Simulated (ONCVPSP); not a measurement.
# Building the ONCV potential for Sc (PBE, fully relativistic).

Sc (Z = 21), optimised norm-conserving Vanderbilt (ONCV), made with ONCVPSP 4.0.1 (PBE, fully relativistic). Core [Ne], reference 3s2 3p6 3d1 4s1 (charge +1). Waves: 3s+4s: rc 1.80 bohr, ncon 4, nbas 7, qcut 5.5 1/bohr, 2 projectors; 3p: rc 1.80 bohr, ncon 4, nbas 8, qcut 8.7 1/bohr, 2 projectors, debl 0.6 Ha; 3d: rc 1.55 bohr, ncon 4, nbas 8, qcut 10.8 1/bohr, 2 projectors, debl 2.5 Ha; f scattering state at 0.06 Ha: rc 1.75 bohr, ncon 4, nbas 8, qcut 6 1/bohr, 1 projector. Local part: polynomial inside 1.05 bohr (lpopt 5, dvloc0 0 Ha). Core correction: Teter function, fcfact 3.5, rcfact 1.05.

Open shells are filled in proportion to 2j + 1.

In the p channel the program set the typed energies aside and used -1.486, 0.250 Ha (j = l + 1/2; the other j can differ).

All-electron outer shells of the reference configuration (PBE, scalar-relativistic, ld1.x):

```
shell  level (eV)  outermost node (bohr)  outermost maximum (bohr)
   2p     -395.28                      –                      0.23
   3s      -62.04                   0.42                      0.92
   3p      -40.62                   0.39                      0.97
   3d       -9.97                      –                      1.10
   4s       -9.73                   1.32                      2.91
```

Does the generator finish with these settings?

Yes, a potential is produced and its reference levels are reproduced.

Estimate the cutoffs (Ha) at which the residual kinetic energy of the hardest occupied pseudo-wave falls to 1 and 0.1 mHa per electron.

38 Ha and 45 Ha.

Does the potential have ghost states?

No bound ghost flagged; no localised positive-energy state flagged.

Which valence shell sets the plane-wave cutoff?

3d: 38 Ha for 1 mHa per electron, against 19 Ha for 3p.

Tests: 3s2 3p6 3d1 4s2; 3s2 3p6 3d1 4s0; 3s2 3p6 3d0 4s0; 3s2 3p6 3d0 4s2. Which has the largest error in its energy relative to the reference configuration, and how large is it?

3s2 3p6 3d0 4s0, with +28 meV (all-electron minus pseudo) on +37.64 eV.

Time and hardware: the ONCVPSP run behind this took 6.2 s of wall time on one thread (processor not recorded).
